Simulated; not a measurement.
HfCp2Ph2 (C22H20Hf). Charge 0, multiplicity 3. Geometry r2SCAN-D4/def2-SVP, that of the neutral singlet; atoms count from 1.

```xyz
43

Hf    0.0294   -0.5830    0.6169
C    -0.5287   -2.4846   -0.9771
C    -1.7717   -1.8906   -0.6488
C    -2.0140   -2.1043    0.7352
C    -0.9224   -2.8387    1.2621
C     0.0095   -3.0595    0.2091
H    -0.0597   -2.4862   -1.9602
H    -2.4219   -1.3396   -1.3281
H    -2.8813   -1.7469    1.2922
H    -0.8169   -3.1756    2.2935
H     0.9557   -3.5971    0.2940
C     0.1999   -0.2825    3.0963
C     0.4428    1.0132    2.5639
C     1.6651    0.9697    1.8493
C     2.1969   -0.3428    1.9546
C     1.2970   -1.1173    2.7279
H    -0.6571   -0.5794    3.7037
H    -0.2043    1.8829    2.6674
H     2.1136    1.7929    1.2927
H     3.1213   -0.6941    1.4952
H     1.4286   -2.1640    3.0032
C     1.5487   -0.2354   -1.0503
C     1.6980    1.0890   -1.5218
C     2.6239    1.4308   -2.5159
C     3.4593    0.4508   -3.0594
C     3.3543   -0.8667   -2.6016
C     2.4103   -1.1960   -1.6217
H     1.0751    1.8945   -1.1096
H     2.6966    2.4676   -2.8613
H     4.1894    0.7126   -3.8319
H     4.0070   -1.6429   -3.0152
H     2.3578   -2.2434   -1.2967
C    -1.5730    1.0006    0.2571
C    -1.7210    1.4974   -1.0583
C    -2.7187    2.4191   -1.4016
C    -3.6236    2.8635   -0.4336
C    -3.5199    2.3763    0.8739
C    -2.5092    1.4661    1.2050
H    -1.0465    1.1566   -1.8553
H    -2.7919    2.7857   -2.4314
H    -4.4073    3.5807   -0.6969
H    -4.2275    2.7109    1.6401
H    -2.4636    1.1099    2.2434
```

In the def2 sets Hf takes a core potential; there is no spin–orbit coupling. Single mean-field runs in def2-TZVP are fitted with def2-universal-jkfit. At PBE0-D4/def2-TZVP a singlet of charge 0 lies 3.73 eV below the triplet at the same geometry.

Estimate the Mulliken populations of the heavy atoms from the PBE0/def2-TZVP orbitals of the program.


```json
{"atom": "Hf1", "charge (e)": "0.26", "spin (α − β)": "0.86", "d electrons": "2.53"}
{"atom": "C2", "charge (e)": "-0.14", "spin (α − β)": "0.00", "d electrons": "–"}
{"atom": "C3", "charge (e)": "-0.08", "spin (α − β)": "0.18", "d electrons": "–"}
{"atom": "C4", "charge (e)": "-0.12", "spin (α − β)": "0.00", "d electrons": "–"}
{"atom": "C5", "charge (e)": "-0.11", "spin (α − β)": "0.13", "d electrons": "–"}
{"atom": "C6", "charge (e)": "-0.17", "spin (α − β)": "0.08", "d electrons": "–"}
{"atom": "C12", "charge (e)": "-0.14", "spin (α − β)": "0.10", "d electrons": "–"}
{"atom": "C13", "charge (e)": "-0.15", "spin (α − β)": "-0.04", "d electrons": "–"}
{"atom": "C14", "charge (e)": "-0.10", "spin (α − β)": "0.25", "d electrons": "–"}
{"atom": "C15", "charge (e)": "-0.14", "spin (α − β)": "0.01", "d electrons": "–"}
{"atom": "C16", "charge (e)": "-0.13", "spin (α − β)": "0.08", "d electrons": "–"}
{"atom": "C22", "charge (e)": "0.05", "spin (α − β)": "0.01", "d electrons": "–"}
{"atom": "C23", "charge (e)": "-0.24", "spin (α − β)": "0.12", "d electrons": "–"}
{"atom": "C24", "charge (e)": "-0.18", "spin (α − β)": "-0.07", "d electrons": "–"}
{"atom": "C25", "charge (e)": "-0.09", "spin (α − β)": "0.18", "d electrons": "–"}
{"atom": "C26", "charge (e)": "-0.14", "spin (α − β)": "-0.03", "d electrons": "–"}
{"atom": "C27", "charge (e)": "-0.24", "spin (α − β)": "0.05", "d electrons": "–"}
{"atom": "C33", "charge (e)": "0.08", "spin (α − β)": "-0.01", "d electrons": "–"}
{"atom": "C34", "charge (e)": "-0.23", "spin (α − β)": "0.08", "d electrons": "–"}
{"atom": "C35", "charge (e)": "-0.17", "spin (α − β)": "-0.05", "d electrons": "–"}
{"atom": "C36", "charge (e)": "-0.09", "spin (α − β)": "0.12", "d electrons": "–"}
{"atom": "C37", "charge (e)": "-0.15", "spin (α − β)": "-0.02", "d electrons": "–"}
{"atom": "C38", "charge (e)": "-0.25", "spin (α − β)": "0.03", "d electrons": "–"}
```
Mulliken values and Mayer orders depend strongly on the basis.

Where does the spin sit?

Summed by element: Hf 0.86, C 1.21, H -0.07, of 2 unpaired in all. Largest on single atoms: Hf1 0.86, C14 0.25, C25 0.18.

And the Mayer bond orders between bonded heavy atoms (over 0.3)?

Hf1–C4 0.34 (2.55 Å); Hf1–C5 0.36 (2.53 Å); Hf1–C6 0.31 (2.51 Å); Hf1–C14 0.30 (2.57 Å); Hf1–C15 0.34 (2.56 Å); Hf1–C16 0.34 (2.52 Å); Hf1–C22 0.79 (2.28 Å); Hf1–C33 0.82 (2.28 Å); C2–C3 1.26 (1.42 Å); C2–C6 1.33 (1.42 Å); C3–C4 1.27 (1.42 Å); C4–C5 1.27 (1.42 Å); C5–C6 1.16 (1.42 Å); C12–C13 1.37 (1.42 Å); C12–C16 1.17 (1.43 Å); C13–C14 1.25 (1.42 Å); C14–C15 1.20 (1.42 Å); C15–C16 1.32 (1.42 Å); C22–C23 1.26 (1.41 Å); C22–C27 1.28 (1.41 Å); C23–C24 1.46 (1.40 Å); C24–C25 1.40 (1.40 Å); C25–C26 1.34 (1.40 Å); C26–C27 1.49 (1.40 Å); C33–C34 1.32 (1.41 Å); C33–C38 1.31 (1.41 Å); C34–C35 1.43 (1.40 Å); C35–C36 1.41 (1.40 Å); C36–C37 1.36 (1.40 Å); C37–C38 1.48 (1.40 Å).
